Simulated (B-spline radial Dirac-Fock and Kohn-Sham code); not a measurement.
# Elastic scattering of 148 keV electrons by atomic seaborgium

Method: relativistic (Dirac) partial waves in the static field of the Dirac-Fock atom with Furness-McCarthy exchange, without polarisation or absorption potentials. Computed with a B-spline atomic structure program.

```tsv
θ (°)	dσ/dΩ (Å²/sr)	Sherman function
0	314	0.000
0.5	152	0.000
1	52.2	0.000
2	10.6	0.000
4	1.34	0.000
8	0.143	0.000
12	0.0374	-0.001
16	0.0139	-0.001
24	0.00320	0.010
32	0.00112	0.042
45	0.000341	0.102
60	0.000153	0.057
75	9.48e-05	-0.123
90	6.77e-05	-0.346
105	5.20e-05	-0.540
120	4.21e-05	-0.651
135	3.58e-05	-0.647
150	3.19e-05	-0.519
165	2.98e-05	-0.289
180	2.91e-05	0.000
```

Question: What integrated cross sections go with this distribution?

Answer: The total elastic cross section is 0.253 Å², the first transport cross section 0.00136 Å² and the second, weighted with (3/2) sin²θ, 0.00282 Å². The mean deflection is ⟨1 − cos θ⟩ = 0.00539, and 0.11 % of the collisions scatter beyond 90°.

Phase shifts modulo π (rad) for κ = −1 to −5: -1.107, 0.541, -0.132, -0.558, -0.863.
